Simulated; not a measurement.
`[SiH3]N[CH2][GeH3]` + `OC(O)(O)O` → `OC(O)(O)O[SiH3]` + `N[CH2][GeH3]`  (ligand exchange at the Si–N bond)

Computed with an electronic-structure code on PBE0-D4/def2-TZVP structures; ΔE is electronic, products minus reactants. CBS: MP2 limit from def2 TZ/QZ plus the TZ coupled-cluster correction, frozen cores. DFT in def2-TZVPP. For Ge outer-core shells are correlated without core-valence functions, which leaves a few kJ/mol of doubt a bond. Scalar relativity is left out up to krypton. Each species was taken in one conformer, which may not be the lowest.

```
             species  PBE-D4 energy (Eh)
`[SiH3]N[CH2][GeH3]`         -2464.21248
         `OC(O)(O)O`          -341.22740
   `OC(O)(O)O[SiH3]`          -631.80362
      `N[CH2][GeH3]`         -2173.64713
```

(1) Work out ΔE.

Largest T1 diagnostic among the species: 0.012.

Results:

(1) ΔE = (-631.80362) + (-2173.64713) − (-2464.21248) − (-341.22740) = -0.01087 Eh = -28.5 kJ/mol. CCSD(T)/CBS gives -35.6 kJ/mol.

In def2-TZVPP, CCSD(T) changes the Hartree–Fock value by +6.2 kJ/mol (the triples alone add +0.7 kJ/mol) and MP2 changes it by +7.1 kJ/mol.

Wall-clock times of runs on species here (9 to 13 atoms): PBE-D4/def2-TZVPP single point (4 runs), 2.4 to 3.4 s each; CCSD(T)/def2-TZVPP single point (4 runs), 76 s to 5.5 min each. They ran on 2 to 4 threads of various Arm Neoverse and Intel Xeon processors. The hosts were shared with other jobs. The program was a development build.
